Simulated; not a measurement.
Reactions of CH8BFSi2 (`B[SiH2][SiH2]CF`).

Program: an electronic-structure code. Geometries: PBE0-D4/def2-TZVP. ΔE: electronic, gas phase. CBS: MP2 limit from def2 TZ/QZ plus the TZ coupled-cluster correction, frozen cores. This one scheme is used for every species. DFT in def2-TZVPP. For Se outer-core shells are correlated without core-valence functions, which leaves a few kJ/mol of doubt a bond. Scalar relativity is left out up to krypton. One conformer a species, not always the lowest. Close contacts that the SMILES don't draw, and that count in the energies: F···B 1.84 Å in `B[SiH2][SiH2]CF`; Al···F 2.01 Å in `FC[Se][AlH2]`; Cl···B 2.28 Å in `B[SiH2][SiH2]Cl`.

| reaction | ωB97X-V (eV) | HF/CBS(def2) (eV) | PBE0-D4 (eV) |
| --- | --- | --- | --- |
| `B[SiH2][SiH2]CF` + `[AlH2][SeH]` → `FC[Se][AlH2]` + `B[SiH2][SiH3]` | 0.32 | 0.07 | 0.40 |
| `B[SiH2][SiH2]CF` + `C[SiH2]BO` → `O[SiH2][SiH2]CF` + `BB[SiH2]C` | 0.52 | 0.09 | 0.56 |
| `B[SiH2][SiH2]CF` → `B[SiH2][SiH3]` + `[CH]F` | 4.07 | 3.16 | 4.28 |
| `B[SiH2][SiH2]CF` → `B[SiH2]CF` + `[SiH2]` | 2.79 | 2.00 | 2.92 |
| `B[SiH2][SiH2]CF` → `B[Si](C)(F)[SiH3]` | -2.25 | -2.70 | -2.23 |
| `B[SiH2][SiH2]CF` + `FC(F)=CCl` → `B[SiH2][SiH2]Cl` + `FCC=C(F)F` | -1.50 | -1.67 | -1.56 |
| `B[SiH2][SiH2]CF` + `F[SiH]1CO1` → `B[SiH]1CO1` + `FC[SiH2][SiH2]F` | 0.40 | 0.04 | 0.38 |
| `B[SiH2][SiH2]CF` + H₂ → `FC[SiH2][SiH3]` + BH₃ | -0.20 | -0.86 | -0.07 |
| `B[SiH2][SiH2]CF` + `C[SiH](S)Cl` → `BS[SiH](C)Cl` + `FC[SiH2][SiH3]` | -0.97 | -1.29 | -0.95 |
| `B[SiH2][SiH2]CF` + `CCO` → `BOCC` + `FC[SiH2][SiH3]` | -1.61 | -2.06 | -1.51 |

Question: Give the CCSD(T)/CBS values in the same order. (An estimate is asked.)

Answer: the program gave: 0.30, 0.52, 4.01, 2.68, -2.36, -1.55, 0.39, -0.17, -1.00, -1.61 eV.

Largest T1 diagnostic: 0.018, for `[CH]F`.

Wall-clock times of runs on species here (2 to 13 atoms): PBE0-D4/def2-TZVPP single point (24 runs), 0.05 to 5.5 s each; wB97X-V/def2-TZVPP single point (24 runs), 0.15 to 14 s each; PBE0-D4/def2-TZVP relaxation (24 runs), 0.15 s to 1.8 min each; CCSD(T)/def2-TZVPP single point (24 runs), 0.1 s to 10 min each; PBE0-D4/def2-TZVP vibrational analysis (19 runs), 0.15 s to 3.8 min each. They ran on 2 to 4 threads of various Arm Neoverse and Intel Xeon processors (where recorded). Some hosts were shared with other jobs. The program was a development build.
